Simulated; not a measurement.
The numbers below are computed, except where a source is named.
Q: Species: Es III. Configuration: [Rn] 5f11. Code: a radial shooting solver on a logarithmic mesh with Libxc functionals. Model: Dirac Kohn-Sham, AM05, spin-unpolarised, spherical densities, finite nucleus; open shells are shared between the two j in proportion to 2j + 1; Fermi nuclear charge, rms radius 5.85 fm (estimated from 0.836 A^(1/3) + 0.57 fm).

Spin-orbit splittings of the eigenvalues, e(l+1/2) - e(l-1/2), with zeta = 2 splitting/(2l+1) and mean radii in bohr:

shell  occ.  splitting (eV)  zeta (eV)  <r> j=l-1/2  <r> j=l+1/2
2p        6               ?          ?      0.04026      0.05149
3p        6            1301      867.5       0.1229       0.1430
3d       10           252.2      100.9       0.1227       0.1285
4p        6           351.9      234.6       0.2809       0.3195
4d       10           62.85      25.14       0.3134       0.3245
4f       14           17.35      4.957       0.3076       0.3129
5p        6           90.72      60.48       0.5960       0.6775
5d       10           13.44      5.377       0.7428       0.7709
5f       11           1.800     0.5142        1.125        1.167
6p        6           13.92      9.283        1.426        1.696

Estimate the 2p splitting.

A: 5542 eV (zeta = 3695 eV).

Time and hardware: the run behind this needed 0.26 s (wall time) on one thread (processor not recorded).
